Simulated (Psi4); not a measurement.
Input for Psi4:
```
memory 2 GB

molecule {
0 1
  N    -0.00000000   -0.00000000   -1.17224503
  N    -0.00000000   -0.00000000   -0.06654726
  O     0.00000000    0.00000000    1.08394325
}

set basis cc-pvdz
set puream true

energy('ccsd')
print_variables()
```

What nuclear repulsion energy does CCSD/cc-pVDZ run with Psi4 give?

62.3431 Eh

Predict the total energy from CCSD/cc-pVDZ.

-184.2100 Eh

Predict the number of basis functions from CCSD/cc-pVDZ.

42

What is the computed MP2 correlation energy (CCSD/cc-pVDZ)?

-0.5227 Eh

Give the coupled-cluster correlation energy (without the perturbative part) at the level CCSD/cc-pVDZ.

-0.5111 Eh
